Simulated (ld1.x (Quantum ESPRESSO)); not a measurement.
# Scattering properties, ultrasoft potential for Pr

ld1.x (Quantum ESPRESSO) 7.5 input, shortened:

```
&input
   title='Pr', zed=59., rel=1, dft='PBE', iswitch=3,
   config='[Xe] 4f2 5d1 6s2 6p0'
 /
 &inputp
   pseudotype=3, tm=.true., lloc=-2, rcloc=2.75,
   nlcc=.true., rcore=1.38,
   which_augfun='PSQ', rmatch_augfun=1.35
 /
6
5S  1  0   2.00   0.00  1.90  2.35  0.0
6S  2  0   2.00   0.00  1.90  2.35  0.0
5P  2  1   6.00   0.00  2.75  3.25  0.0
6P  3  1   0.00   0.00  2.75  3.25  0.0
5D  3  2   1.00   0.00  1.70  2.10  0.0
5D  3  2   0.00   1.70  1.70  2.10  0.0
 &test
   configts(1)='5s2 5p6 5d1 6s2 6p0'
 /
```

The phase is arctan(r·u′/u) with u = r·R(r), unwrapped; energies in Ry, scanned from -5 to 5 Ry. A pole is an energy at which the radial function vanishes at the test radius. The pseudo phase is shifted by a multiple of π to meet the all-electron one at the reference energy, and phase errors are pseudo minus all-electron; the curves can meet again beyond the range given. Levels narrower than the energy grid can be missing from the lists of poles.

Task: For each channel, where are the poles, and over which energies does the pseudopotential scatter like the atom?

Result:

```
channel  radius (bohr)  reference energy (Ry)  poles, all-electron  poles, pseudo  unbroken range about the reference energy with phases within 0.05 rad  phase error 1 Ry above the reference energy (rad)
      s           3.55                  -0.28          -3.08, 1.26    -3.08, 1.26                                                        the whole range                                             +0.000
      p           3.55                  -0.10          -1.71, 2.17    -1.71, 2.05                                                              below 3.1                                             -0.010
      d           3.55                  -0.22           0.17, 3.85     0.17, 3.85                                                        the whole range                                             +0.000
```

Phases in the p channel:

```tsv
E (Ry)	all-electron	pseudo
-5.00	1.437	1.437
-4.48	1.428	1.428
-3.96	1.417	1.417
-3.44	1.403	1.403
-2.92	1.382	1.382
-2.40	1.346	1.345
-1.88	1.038	1.037
-1.36	-1.768	-1.768
-0.84	-1.864	-1.864
-0.32	-2.025	-2.025
0.20	-2.632	-2.634
0.72	-4.139	-4.150
1.24	-4.527	-4.538
1.76	-4.654	-4.667
2.28	-4.726	-4.744
2.80	-4.783	-4.817
3.32	-4.848	-4.925
3.84	-4.957	-5.259
4.36	-5.286	-7.076
4.88	-6.955	-7.610
```

The run behind this took 3.5 s (wall time) on one thread (processor not recorded).
